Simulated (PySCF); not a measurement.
AlH₅O₃S, neutral, multiplicity 1. Atoms are numbered in the order given.

```xyz
10

Al     0.5759     0.1696    -0.3172
O      0.5198     1.7714     0.3147
H      1.2409     2.1053     0.8565
O      1.9095    -0.7854     0.1815
H      2.1120    -1.6396    -0.2089
O     -0.2674    -0.1272    -1.7980
H     -0.0339     0.3461    -2.6023
S     -1.5205    -0.6309     0.9650
H     -1.6536     0.6770     1.2931
H     -2.1197    -0.4692    -0.2404
```

Coordinates come from a B3LYP-D3(BJ)/def2-SVP optimisation. The structure was generated by enumeration; whether it is a known compound was not checked. The values are those of a single conformer.

All values below come from PBE/def2-TZVP run with PySCF.

ESP charges are fitted to the potential on shells at 1.4 to 2.0 van der Waals radii. Atomic charges (e):

```json
[
 {"atom": "Al1", "ESP fit": "1.03", "meta-Löwdin": "1.09", "IAO": "1.19"},
 {"atom": "O2", "ESP fit": "-0.85", "meta-Löwdin": "(withheld)", "IAO": "-0.84"},
 {"atom": "H3", "ESP fit": "0.43", "meta-Löwdin": "(withheld)", "IAO": "0.36"},
 {"atom": "O4", "ESP fit": "-0.82", "meta-Löwdin": "(withheld)", "IAO": "-0.82"},
 {"atom": "H5", "ESP fit": "0.40", "meta-Löwdin": "(withheld)", "IAO": "0.36"},
 {"atom": "O6", "ESP fit": "-0.81", "meta-Löwdin": "(withheld)", "IAO": "-0.84"},
 {"atom": "H7", "ESP fit": "0.39", "meta-Löwdin": "(withheld)", "IAO": "0.36"},
 {"atom": "S8", "ESP fit": "-0.15", "meta-Löwdin": "-0.05", "IAO": "-0.05"},
 {"atom": "H9", "ESP fit": "0.19", "meta-Löwdin": "(withheld)", "IAO": "0.15"},
 {"atom": "H10", "ESP fit": "0.19", "meta-Löwdin": "(withheld)", "IAO": "0.15"}
]
```

Some entries are withheld; supply them. (The exact figures need the calculation; the answer reports its results.)


- O2, meta-Löwdin: -0.79
- H3, meta-Löwdin: 0.34
- O4, meta-Löwdin: -0.78
- H5, meta-Löwdin: 0.34
- O6, meta-Löwdin: -0.80
- H7, meta-Löwdin: 0.34
- H9, meta-Löwdin: 0.15
- H10, meta-Löwdin: 0.16
